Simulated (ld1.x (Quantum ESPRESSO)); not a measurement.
# caesium (Cs) PAW: all-electron and pseudo phase curves

ld1.x (Quantum ESPRESSO) 7.5 input, shortened:

```
&input
   title='Cs', zed=55., rel=1, dft='PZ', iswitch=3,
   config='[Xe] 5d0 6s0.5 6p0.5'
 /
 &inputp
   pseudotype=3, lpaw=.true., tm=.true., lloc=-2, rcloc=3.45,
   nlcc=.true., rcore=2.10,
   which_augfun='BESSEL', rmatch_augfun=2.25
 /
6
5S  1  0   2.00   0.00  2.25  2.50  0.0
6S  2  0   0.50   0.00  2.25  2.50  0.0
5P  2  1   6.00   0.00  3.60  4.15  0.0
6P  3  1   0.50   0.00  3.60  4.15  0.0
5D  3  2   0.00   0.00  3.25  4.45  0.0
5D  3  2   0.00   0.45  3.25  4.45  0.0
 &test
   configts(1)='5s2 5p6 5d0 6s0.5 6p0.5'
 /
```

The phase is arctan(r·u′/u) with u = r·R(r), unwrapped; energies in Ry, scanned from -4 to 5 Ry. A pole is an energy at which the radial function vanishes at the test radius. The pseudo phase is shifted by a multiple of π to meet the all-electron one at the reference energy, and phase errors are pseudo minus all-electron; the curves can meet again beyond the range given. Levels narrower than the energy grid can be missing from the lists of poles. n/a: not evaluated, since a narrow level or a reset projector energy made the automatic matching unsafe.

```json
{"channel": "s", "radius (bohr)": "4.83", "reference energy (Ry)": "-0.19", "poles, all-electron": "0.45, 3.14", "poles, pseudo": "0.45, 3.10", "unbroken range about the reference energy with phases within 0.05 rad": "n/a", "phase error 1 Ry above the reference energy (rad)": "n/a"}
{"channel": "p", "radius (bohr)": "4.83", "reference energy (Ry)": "-0.08", "poles, all-electron": "-1.03, 0.97, 3.81", "poles, pseudo": "-1.03, 0.95, 3.60", "unbroken range about the reference energy with phases within 0.05 rad": "below 1.7", "phase error 1 Ry above the reference energy (rad)": "-0.007"}
{"channel": "d", "radius (bohr)": "4.83", "reference energy (Ry)": "-0.06", "poles, all-electron": "0.19, 2.03", "poles, pseudo": "0.19, 1.96", "unbroken range about the reference energy with phases within 0.05 rad": "below 2.7", "phase error 1 Ry above the reference energy (rad)": "-0.026"}
```

Phases in the p channel:

| E (Ry) | all-electron | pseudo |
| --- | --- | --- |
| -4.00 | 1.464 | 1.464 |
| -3.52 | 1.456 | 1.456 |
| -3.04 | 1.446 | 1.446 |
| -2.56 | 1.434 | 1.434 |
| -2.08 | 1.416 | 1.416 |
| -1.60 | 1.388 | 1.387 |
| -1.12 | 1.247 | 1.247 |
| -0.64 | -1.839 | -1.839 |
| -0.16 | -2.135 | -2.135 |
| 0.32 | -4.221 | -4.226 |
| 0.80 | -4.659 | -4.665 |
| 1.28 | -4.787 | -4.801 |
| 1.76 | -4.944 | -5.021 |
| 2.24 | -6.239 | -7.191 |
| 2.72 | -7.641 | -7.715 |
| 3.20 | -7.781 | -7.810 |
| 3.68 | -7.841 | -7.861 |
| 4.16 | -7.886 | -7.906 |
| 4.64 | -7.937 | -7.966 |

Cost: the run behind this took 1.5 s (wall time) on one thread (processor not recorded).
